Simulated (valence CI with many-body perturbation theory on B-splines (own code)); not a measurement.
The numbers below are computed, except where a source is named.
## At79+: what the settings do

Method: configuration interaction combined with many-body perturbation theory (CI+MBPT): four valence electrons over a frozen Dirac-Fock core [He], a basis of 6 s, 6 p, 5 d, 3 f, 1 g functions for each j, with the one-electron correlation potential Σ1 (screened to all orders), the two-electron term Σ2, the three-electron term Σ3, Breit, model QED; selected single and double excitations, second order for the rest, scaled by the run's own slope (own B-spline code, finite nucleus).

No measured spectrum was set against this ion. As an estimate, large intervals hold to a few tenths of a per cent, small ones and those within an open d or f shell to about a per cent.

The reference run has the lowest level (2s^2 2p1/2^2) J=0 and an ionisation energy of 25580.1 eV. Its largest variational space holds 7317 state functions.

Levels are named by their leading jj configuration (3d3/2^4 stands for four electrons in 3d with j = 3/2), which in mixed levels can hold well under half, so a name can repeat and another be missing. Letters in brackets count levels of one name in rising energy.

Changed runs:
A. screening of Σ1 on → off
B. Breit term on → off; QED terms on → off; scale of Σ1 1 → 0.9
C. Breit term on → off; QED terms on → off
D. start configuration 2s2 2p2 → 2s4 (bad on purpose)

Excitation energies of the reference run in × 10³ cm⁻¹, and shifts in cm⁻¹:

```
                     Level  Reference        A        B        C
    (2s^2 2p1/2 2p3/2) J=1      21883     -0.1  +286771  +287047
    (2s^2 2p1/2 2p3/2) J=2      22026     -0.1  +389156  +389432
    (2s 2p1/2^2 2p3/2) J=2      24976     -0.5  +351751  +351663
    (2s 2p1/2^2 2p3/2) J=1      25835     -0.6  +308999  +308912
        (2s^2 2p3/2^2) J=2      44205     -0.2  +601347  +601897
        (2s^2 2p3/2^2) J=0      44829     -0.2  +488358  +488908
(2s 2p1/2 2p3/2^2) J=2 [a]      46595     -0.6  +602635  +602823
    (2s 2p1/2 2p3/2^2) J=3      46971     -0.6  +764793  +764981
    (2s 2p1/2 2p3/2^2) J=0      47637     -0.6  +514061  +514250
(2s 2p1/2 2p3/2^2) J=1 [a]      47857     -0.6  +585898  +586087
(2s 2p1/2 2p3/2^2) J=2 [b]      47913     -0.6  +682766  +682954
(2s 2p1/2 2p3/2^2) J=1 [b]      47961     -0.6  +579533  +579722
    Ionisation energy (eV)    25580.1  -0.0009    +68.3    +68.3
```

Run D: It gave no result: a shell was given more electrons than it holds. The program said: "a valence shell holds more than 4l+2 electrons".

Timing: 3 of the runs behind this took 6.5 to 7.2 s of wall time each, on one thread of Arm Neoverse V1. The hosts were shared, so the times are rough.
